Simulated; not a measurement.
Reactions of `[CH3][Ta]([NH2])(=[O])[F]`.

Isolated molecules relaxed with PBE0-D4/def2-TZVP; ΔE leaves out vibrations. CCSD(T)/CBS is the MP2 limit (def2-TZVPP, def2-QZVPP) plus CCSD(T) − MP2 in def2-TZVPP, frozen cores. This one scheme is used for every species. DFT in def2-TZVPP. B3LYP here is the variant with VWN-RPA as its local correlation; programs differ in this. def2 core potentials past Kr. For Ta outer-core shells are correlated without core-valence functions, which leaves a few kJ/mol of doubt a bond. Each species was taken in one conformer, which may not be the lowest.

```csv
reaction,B3LYP-D4 (kJ/mol),LDA (SPW92) (kJ/mol),PBE0-D4 (kJ/mol),B2PLYP (kJ/mol),CCSD(T)/CBS(def2) (kJ/mol)
`[CH3][Ta]([NH2])(=[O])[F]` + H₂O → `[NH2][Ta](=[O])([OH])[F]` + CH₄,-159,-152,-151,-160,-147
`[CH3][Ta]([NH2])(=[O])[F]` + HCl → `[CH3][Ta]([NH2])(=[O])[Cl]` + H–F,13,12,6,11,2
`[CH3][Ta]([NH2])(=[O])[F]` + NH₃ → `[NH2][Ta]([NH2])(=[O])[F]` + CH₄,-107,-104,-102,-107,-101
`[CH3][Ta]([NH2])(=[O])[F]` + H–F → `[CH3][Ta](=[O])([F])[F]` + NH₃,-80,-72,-75,-80,-69
`[CH3][Ta]([NH2])(=[O])[F]` + CH₄ → `[CH3][Ta]([CH3])(=[O])[F]` + NH₃,123,120,117,124,119
```

Largest T1 diagnostic: 0.020, for `[CH3][Ta](=[O])([F])[F]`.

Wall times of runs on species here: PBE0-D4/def2-TZVP vibrational analysis (11 runs), 0.8 s to 3.3 min each. They ran on 2 to 4 threads of AMD EPYC 7R13 or Arm Neoverse V2 (where recorded), plus one NVIDIA H100 GPU for 2 of the runs. Some shared hosts and GPUs; development build.
